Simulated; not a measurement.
The numbers below are computed, except where a source is named.
Mt, 109 electrons, occupied as [Rn] 5f14 6d7 7s2 (a chosen configuration; the ground configuration is not known). Code: a radial shooting solver on a logarithmic mesh with Libxc functionals. Model: scalar-relativistic Kohn-Sham, SCAN, spin-polarised, spherical densities, finite nucleus; open shells are filled with parallel spins first (spin-orbit coupling, left out, can overturn this in heavy ions); meta-GGA in the generalised Kohn-Sham scheme; Fermi nuclear charge, rms radius 6.02 fm (estimated from 0.836 A^(1/3) + 0.57 fm).

X-ray form factor f0, the Fourier transform of the density (f0(0) = 109):

sin(theta)/lambda (1/angstrom),f0 (electrons)
0.05,107.554
0.1,103.757
0.15,98.733
0.2,93.400
0.25,88.218
0.3,83.336
0.4,74.542
0.5,66.979
0.6,60.541
0.8,50.452
1,43.135
1.25,36.523
1.5,31.525
2,23.706

The run behind this took 0.36 s on one thread (processor not recorded).
